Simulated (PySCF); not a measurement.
Gas-phase reaction: 2 GeH2 + 4 CH3 + C4H8 (1-butene) = 2 Ge(CH3)4

Computed with PySCF and rigid-rotor harmonic-oscillator thermochemistry at 1 bar. † marks an energy on the PBE0/def2-TZVP geometry and frequencies. Open shells (unrestricted): CH3 (multiplicity 2); the rest are closed-shell singlets. Ge: all electrons, no relativistic terms. GeH2: computed as isolated molecules; such fragments, hydroxides, amides, oligomers or adducts are transient or little studied in the gas.

ωB97X-V/def2-TZVP† gives ΔH°(298 K) = -1346 kJ.

Problem. What do BLYP/def2-TZVP†, ωB97M-V/def2-TZVP†, PBE/def2-TZVP† give?

Solution. BLYP/def2-TZVP†: -1128 kJ; ωB97M-V/def2-TZVP†: -1315 kJ; PBE/def2-TZVP†: -1281 kJ. For scale, ΔH°(298 K) is -1346 kJ at this level, -1315 kJ at ωB97M-V/def2-TZVP†, and runs from -1542 to -927 kJ over the 18 levels computed.
